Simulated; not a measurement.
All-electron atom: a nucleus of charge 110.9 with 110 electrons in [Rn] 5f14 6d9 7s1.

Calculated with a radial shooting solver on a logarithmic mesh with Libxc functionals: scalar-relativistic Kohn-Sham, PBE, spin-polarised, spherical densities, point nucleus; open shells are filled with parallel spins first (spin-orbit coupling, left out, can overturn this in heavy ions).

Energy parts (eV):
part                       energy
total                 -1246565.17
kinetic                1665334.16
electron-nucleus      -3337382.33
Hartree                 443754.97
exchange-correlation    -18271.97

Orbitals (lengths in bohr, moments of r in powers of bohr):
orbital  occ.  eigenvalue (eV)       <r>      <r^4>
1s up       1        -188482.9  0.009910  6.469e-08
1s down     1        -188482.9  0.009910  6.469e-08
2s up       1        -38196.62   0.04169  7.939e-06
2s down     1        -38196.58   0.04169  7.939e-06
2p up       3        -28669.25   0.04211  9.692e-06
2p down     3        -28669.21   0.04211  9.692e-06
3s up       1        -10201.63    0.1089  0.0002837
3s down     1        -10201.61    0.1089  0.0002837
3p up       3        -7662.224    0.1189  0.0004235
3p down     3        -7662.202    0.1189  0.0004235
3d up       5        -6134.820    0.1096  0.0003411
3d down     5        -6134.788    0.1096  0.0003411
4s up       1        -2897.168    0.2326   0.005320
4s down     1        -2897.128    0.2326   0.005320
4p up       3        -2077.726    0.2616   0.008708
4p down     3        -2077.687    0.2616   0.008707
4d up       5        -1496.393    0.2701    0.01061
4d down     5        -1496.348    0.2701    0.01061
4f up       7        -952.0460    0.2568   0.009723
4f down     7        -952.0033    0.2568   0.009722
5s up       1        -745.4566    0.4604    0.07782
5s down     1        -745.3722    0.4604    0.07782
5p up       3        -474.6618    0.5341     0.1440
5p down     3        -474.5831    0.5341     0.1439
5d up       5        -264.3380    0.6039     0.2500
5d down     5        -264.2525    0.6038     0.2498
5f up       7         -71.8030    0.7325     0.6661
5f down     7         -71.6573    0.7316     0.6604
6s up       1        -136.1828    0.9488      1.415
6s down     1        -135.9094    0.9477      1.406
6p up       3         -65.3321     1.201      3.824
6p down     3         -64.7768     1.197      3.766
6d up       5         -15.4354     1.783      23.82
6d down     4         -14.4388     1.779      24.06
7s up       1         -16.7328     2.406      64.24
7s down     0         -15.5966     2.430      68.06

The highest occupied level is 6d down at -14.439 eV. The configuration is held as typed, so some empty levels lie below it. Summed over all electrons, <r^2> = 69.44 bohr^2, which gives a Langevin (diamagnetic) susceptibility term of -55 x 10^-6 cm^3/mol. The density falls to 0.001 e/bohr^3 at r = 4.08 bohr.

Run time: the run behind this took 0.56 s of wall time on one thread (processor not recorded).
